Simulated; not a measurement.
Calculated with an electronic-structure code (gas phase, PBE0-D4/def2-TZVP geometries, no zero-point term in ΔE). CCSD(T)/CBS adds triple-zeta CCSD(T) − MP2 to the extrapolated MP2 energy (def2 sets, frozen cores). This one scheme is used for every species. Functionals use def2-TZVPP. For Ga outer-core shells are correlated without core-valence functions, which leaves a few kJ/mol of doubt a bond. Scalar relativity is left out up to krypton. One conformer a species, not always the lowest.

`C[SiH](O)[GaH2]` + NH₃ → `C[SiH](N)O` + `[GaH3]`  (cleavage of the Si–Ga bond)

(1) Is it downhill or uphill in electronic energy at CCSD(T)/CBS, and by how much? (Estimate.)

(2) What do these levels give: PBE-D4, r2SCANh-D4, CAM-B3LYP-D4, SCS-MP2/def2-TZVPP, CCSD(T)/def2-TZVPP, MP2/CBS(def2)? (Estimate.)

Largest T1 diagnostic among the species: 0.013.

Answers

(1) The calculation gave: Downhill: ΔE = -62.6 kJ/mol.

(2) Computed: PBE-D4 -48.8, r2SCANh-D4 -65.9, CAM-B3LYP-D4 -71.0, SCS-MP2/def2-TZVPP -70.2, CCSD(T)/def2-TZVPP -64.2, MP2/CBS(def2) -67.8 kJ/mol.

In def2-TZVPP, CCSD(T) changes the Hartree–Fock value by +16.6 kJ/mol (the triples alone add +1.9 kJ/mol) and MP2 changes it by +11.5 kJ/mol. From PBE to PBE0 (25 % exact exchange), in def2-TZVPP and without D4, ΔE moves by −6.6 kJ/mol.

Wall times of runs on species here (4 to 11 atoms): PBE-D4/def2-TZVPP single point (4 runs), 0.8 to 4.9 s each; PBE0-D4/def2-TZVP vibrational analysis (4 runs), 7.5 s to 4.6 min each. They ran on 2 threads of AMD EPYC 7R13 or Arm Neoverse V1 (where recorded). Some hosts were shared, and the program was a development build.
